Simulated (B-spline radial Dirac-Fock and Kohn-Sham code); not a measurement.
**Form factor and incoherent scattering function of At⁴⁹⁺**

System: astatine as At⁴⁹⁺, configuration 1s2 2s2 2p6 3s2 3p6 3d10 4s2 4p6.

The computed values come from a B-spline atomic structure program: Dirac-Fock orbitals of the configuration average with a finite nucleus. f₀ is the Fourier transform of the spherical electron density, S the Waller-Hartree incoherent function, and s = sin θ/λ. The electron scattering factor follows from the Mott-Bethe formula f_e = 0.023934 Å⁻¹·(Z − f₀)/s².

| s (Å⁻¹) | f₀ | S | f_e (Å) |
| --- | --- | --- | --- |
| 0 | 36.000 | 0.000 | – |
| 0.05 | 35.971 | 0.029 | 469.383 |
| 0.1 | 35.885 | 0.115 | 117.553 |
| 0.15 | 35.741 | 0.256 | 52.398 |
| 0.2 | 35.542 | 0.451 | 29.593 |
| 0.25 | 35.290 | 0.696 | 19.036 |
| 0.3 | 34.985 | 0.987 | 13.301 |
| 0.35 | 34.632 | 1.321 | 9.841 |
| 0.4 | 34.232 | 1.692 | 7.594 |
| 0.45 | 33.789 | 2.095 | 6.053 |
| 0.5 | 33.308 | 2.526 | 4.949 |
| 0.6 | 32.241 | 3.451 | 3.508 |
| 0.7 | 31.064 | 4.430 | 2.635 |
| 0.8 | 29.808 | 5.434 | 2.064 |
| 0.9 | 28.506 | 6.441 | 1.669 |
| 1 | 27.187 | 7.434 | 1.384 |
| 1.1 | 25.877 | 8.406 | 1.169 |
| 1.2 | 24.597 | 9.350 | 1.004 |
| 1.4 | 22.192 | 11.142 | 0.767 |
| 1.6 | 20.054 | 12.794 | 0.607 |
| 1.8 | 18.198 | 14.290 | 0.493 |
| 2 | 16.599 | 15.627 | 0.409 |
| 2.5 | 13.413 | 18.395 | 0.274 |
| 3 | 10.911 | 20.674 | 0.197 |
| 3.5 | 8.879 | 22.676 | 0.149 |
| 4 | 7.328 | 24.425 | 0.116 |
| 5 | 5.525 | 27.215 | 0.076 |
| 6 | 4.685 | 29.222 | 0.053 |

f₀ starts at the number of electrons, 36, and has fallen to half at s ≈ 1.82 Å⁻¹. The sum of ⟨r²⟩ over the electrons is 1.571 bohr². For an ion f_e diverges as s goes to zero, because of the net charge.
